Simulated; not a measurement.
Reaction (redistribution): `C[CH2][Zn][SH]` + `[NH2][Sn][OH]` → `[OH][Zn][SH]` + `C[CH2][Sn][NH2]`

Computed with an electronic-structure code on PBE0-D4/def2-TZVP structures; ΔE is electronic, products minus reactants. CBS: MP2 limit from def2 TZ/QZ plus the TZ coupled-cluster correction, frozen cores. DFT in def2-TZVPP. def2 core potentials past Kr. For Sn outer-core shells are correlated without core-valence functions, which leaves a few kJ/mol of doubt a bond. Scalar relativity is left out up to krypton. One conformer a species, not always the lowest.

CCSD(T)/CBS gives +33.2 kJ/mol.

**Question.** Another level gave +35.9 kJ/mol. Which?
A. LC-ωPBE/def2-TZVPP
B. PBE-QIDH/def2-TZVPP
C. revPBE/def2-TZVPP
D. CCSD/def2-TZVPP

**Answer.** B. PBE-QIDH 35.9, LC-ωPBE 41.3, revPBE 46.7, CCSD/def2-TZVPP 31.3 kJ/mol.

Largest T1 diagnostic among the species: 0.017.

The D4 term adds −5.0 kJ/mol with B3LYP and −2.7 kJ/mol with PBE0; it sums over pairs of atoms, weighted by their polarisabilities, and B3LYP, whose exchange is more repulsive, gets the larger term. From BLYP to BHLYP (50 % exact exchange), in def2-TZVPP and without D4, ΔE moves by −7.8 kJ/mol. Leaving LDA and LC-ωPBE aside and taking each functional with its dispersion term where it has one, the values, not all of them listed here, spread over 8.2 kJ/mol, from PBE-QIDH to B97M-V.

B3LYP here is the variant with VWN-RPA as its local correlation; programs differ in this.

Wall-clock times of runs on species here (5 to 11 atoms): LC-wPBE/def2-TZVPP single point (4 runs), 1 to 6 s each on 2 to 4 threads; CCSD(T)/def2-TZVPP single point (2 runs), 17 s to 3 min each on 4 threads. They ran on AMD EPYC 7R13 or Arm Neoverse V2 (where recorded). Some hosts were shared, and the program was a development build.
